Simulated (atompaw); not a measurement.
PBE PAW (atompaw) dataset for niobium (Nb), scalar-relativistic all-electron reference.

niobium, PAW, made with atompaw 4.2.0.5 (PBE, scalar-relativistic). Core [Ar] 3d10, reference 4s2 4p6 4d3 5s0 5p0 (charge +2). Waves: 4s (bound): rc 1.60 bohr; 5s (bound, empty): rc 2.70 bohr; 4p (bound): rc 1.75 bohr; 5p (bound, empty): rc 2.05 bohr; 4d (bound): rc 2.70 bohr; 4d channel at -0.85 Ry: rc 2.70 bohr. Local part: bessel scheme, radius 2.15 bohr. Core correction: smooth core density matched at 2.45 bohr. Augmentation charge: besselshape compensation charge, radius 2.45 bohr; PAW radius 2.70 bohr; waves and projectors: custom rrkj vanderbiltortho.

All-electron outer shells of the reference configuration (PBE, scalar-relativistic, ld1.x):

```tsv
shell	level (eV)	outermost node (bohr)	outermost maximum (bohr)
3d	-214.00	–	0.33
4s	-75.89	0.53	1.04
4p	-51.87	0.54	1.12
4d	-19.10	0.55	1.44
5s	-16.92	1.38	2.72
5p	-12.22	1.57	3.28
```

Calculated quality:

* Cutoffs needed: 25 Ry and 45 Ry (the cutoffs (Ry, on a coarse ladder) from which the occupation-weighted sum of valence levels, in a spherical-Bessel basis at the reference potential, stays within 10 and 1 mRy of its value at 400 Ry)
* Ghost test: no extra level below or beside the all-electron valence levels (s, p, d, f tested) (spherical-Bessel basis up to 400 Ry, 20 bohr box)
* Lowest eigenvalue of the overlap operator: 0.12 (p channel)
* Overlap eigenvalues printed by atompaw (projector basis): 0.0335, 0.155, 0.223, 16.4, 21.1, 23.3
* Share of each valence orbital outside the PAW sphere: 4s 0 %, 5s 62 %, 4p 1 %, 5p 80 %, 4d 14 %

Generation and tests took about 3 s on one core of a shared server CPU.
